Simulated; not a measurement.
Geometry optimisation, DFT PBEsol, scalar-relativistic, plane waves, PAW.

The input (input.yaml):

```yaml
crystal:
  lattice:
    - [11.518769, 0.0, 0.0]
    - [3.83959, 6.650365, 0.0]
    - [0.0, 0.0, 20.128765]
  atoms:
    - { symbol: H, position: [0.11111112, 0.16666666, 0.04968015] }
    - { symbol: H, position: [0.44444446, 0.16666666, 0.04968015] }
    - { symbol: H, position: [0.77777781, 0.16666666, 0.04968015] }
    - { symbol: H, position: [0.11111112, 0.66666663, 0.04968015] }
    - { symbol: H, position: [0.44444446, 0.66666663, 0.04968015] }
    - { symbol: H, position: [0.77777781, 0.66666663, 0.04968015] }
    - { symbol: Si, position: [0.11111112, 0.16666666, 0.12420037] }
    - { symbol: Si, position: [0.44444446, 0.16666666, 0.12420037] }
    - { symbol: Si, position: [0.77777781, 0.16666666, 0.12420037] }
    - { symbol: Si, position: [0.11111112, 0.66666663, 0.12420037] }
    - { symbol: Si, position: [0.44444446, 0.66666663, 0.12420037] }
    - { symbol: Si, position: [0.77777781, 0.66666663, 0.12420037] }
    - { symbol: Si, position: [-0.11111111, 0.33333332, 0.16313733] }
    - { symbol: Si, position: [0.22222223, 0.33333332, 0.16313733] }
    - { symbol: Si, position: [0.55555558, 0.33333332, 0.16313733] }
    - { symbol: Si, position: [-0.11111111, 0.83333329, 0.16313733] }
    - { symbol: Si, position: [0.22222223, 0.83333329, 0.16313733] }
    - { symbol: Si, position: [0.55555558, 0.83333329, 0.16313733] }
    - { symbol: Si, position: [-0.11111111, 0.33333332, 0.27994822] }
    - { symbol: Si, position: [0.22222223, 0.33333332, 0.27994822] }
    - { symbol: Si, position: [0.55555558, 0.33333332, 0.27994822] }
    - { symbol: Si, position: [-0.11111111, 0.83333329, 0.27994822] }
    - { symbol: Si, position: [0.22222223, 0.83333329, 0.27994822] }
    - { symbol: Si, position: [0.55555558, 0.83333329, 0.27994822] }
    - { symbol: Si, position: [0.0, 0.0, 0.31888519] }
    - { symbol: Si, position: [0.33333335, 0.0, 0.31888519] }
    - { symbol: Si, position: [0.66666669, 0.0, 0.31888519] }
    - { symbol: Si, position: [0.0, 0.49999997, 0.31888519] }
    - { symbol: Si, position: [0.33333335, 0.49999997, 0.31888519] }
    - { symbol: Si, position: [0.66666669, 0.49999997, 0.31888519] }
    - { symbol: F, position: [0.33333335, 0.0, 0.40383824] }
    - { symbol: F, position: [0.66666669, 0.0, 0.40383824] }
    - { symbol: F, position: [0.0, 0.49999997, 0.40383824] }
    - { symbol: F, position: [0.33333335, 0.49999997, 0.40383824] }
    - { symbol: F, position: [0.66666669, 0.49999997, 0.40383824] }
    - { symbol: Ge, position: [0.55555558, 0.33333332, 0.39737982], spin: 1.0 }
    - { symbol: H, position: [0.77777781, 0.0, 0.38843739] }
    - { symbol: H, position: [0.59544245, 0.48384486, 0.43262738] }
    - { symbol: H, position: [0.41533523, 0.39311849, 0.43262738] }
    - { symbol: H, position: [0.55555558, 0.33333332, 0.48332647] }
magnetization:
  spin_polarized: true
basis:
  ecutwfc: 420.0
kpoints:
  mp_grid: { grid: [1, 2, 1] }
hamiltonian:
  xc: pbesol
  pseudopotentials: { kind: paw, paw: { folder: soft_1 } }
scf:
  occupations: { method: gaussian, width: 0.05 }
  lower_state_search: "off"
relax:
  f_tol: 0.03
  max_steps: 60
  adjacent_minimum: "off"
  constraints: [{ sites: [0, 1, 2, 3, 4, 5, 6, 7, 8, 9, 10, 11] }]
```

Run as:

```bash
$ dft run input.yaml --threads 4 --pin off --max-ram 10240MiB --backend cpu --events-out ev --progress --plain --runs-dir out
```

Problem. Where does it end, and by what steps?

Solution. The forces met the threshold. The force dipped under the threshold on the way, but the program's further checks kept it going. Limits of this set-up: coarse k mesh, thin slab, slab without dipole correction, no dispersion correction for a molecule that may bind weakly, PAW files made for another functional. After 28 steps the energy has fallen by 12.077 eV; Ge36 moved furthest, 3.40 Å. Parted: Si21–Ge36 (2.36 → 5.78 Å). Joined: Ge36–H37 (2.57 → 1.53 Å).

```tsv
step	energy less start (eV)	largest force component (eV/Å)	accepted
0	0.0000	6.565	yes
1	-2.8294	3.407	yes
2	-4.7964	1.684	yes
3	-6.1417	1.726	yes
4	-7.2484	1.788	yes
5	-8.4109	1.610	yes
6	-9.4614	1.587	yes
7	-10.3673	0.898	yes
8	-10.8349	0.609	yes
9	-11.1151	0.402	yes
10	-11.3072	0.327	yes
11	-11.4527	0.232	yes
12	-11.5620	0.144	yes
13	-11.6499	0.130	yes
14	-11.7197	0.126	yes
15	-11.7784	0.222	yes
16	-11.8379	0.129	yes
17	-11.8924	0.062	yes
18	-11.9477	0.125	yes
19	-11.9925	0.090	yes
20	-12.0251	0.116	yes
21	-12.0509	0.076	yes
22	-12.0638	0.166	yes
23	-12.0716	0.107	yes
24	-12.0753	0.028	yes
25	-12.0753	0.028	yes
26	-12.0764	0.021	yes
27	-12.0767	0.012	yes
28	-12.0769	0.007	yes
```

```xyz
40
Lattice="11.5188 0.0000 0.0000 3.8396 6.6504 0.0000 0.0000 0.0000 20.1288" Properties=species:S:1:pos:R:3
H 1.920 1.108 1.000
H 5.759 1.108 1.000
H 9.599 1.108 1.000
H 3.840 4.434 1.000
H 7.679 4.434 1.000
H 11.519 4.434 1.000
Si 1.920 1.108 2.500
Si 5.759 1.108 2.500
Si 9.599 1.108 2.500
Si 3.840 4.434 2.500
Si 7.679 4.434 2.500
Si 11.519 4.434 2.500
Si -0.002 2.222 3.251
Si 3.839 2.218 3.250
Si 7.678 2.218 3.250
Si 1.916 5.542 3.252
Si 5.761 5.541 3.253
Si 9.598 5.542 3.250
Si -0.006 2.219 5.600
Si 3.834 2.216 5.598
Si 7.672 2.221 5.597
Si 1.920 5.546 5.600
Si 5.751 5.544 5.600
Si 9.595 5.542 5.599
Si -0.004 0.006 6.283
Si 3.832 0.001 6.349
Si 7.677 0.004 6.346
Si 1.916 3.327 6.349
Si 5.750 3.329 6.349
Si 9.592 3.325 6.350
F 3.825 -0.008 7.966
F 7.685 -0.008 7.964
F 1.919 3.314 7.967
F 5.746 3.320 7.967
F 9.591 3.307 7.969
Ge 8.185 1.977 11.351
H 9.354 1.316 10.618
H 8.457 3.476 11.504
H 6.889 1.763 10.568
H 8.047 1.350 12.744
```

Whether the end is a true minimum wasn't checked by a vibrational analysis.

Time of the run: 7.6 min on 4 threads of Arm Neoverse V1, with other jobs on the host, peak memory 3.3 GiB.
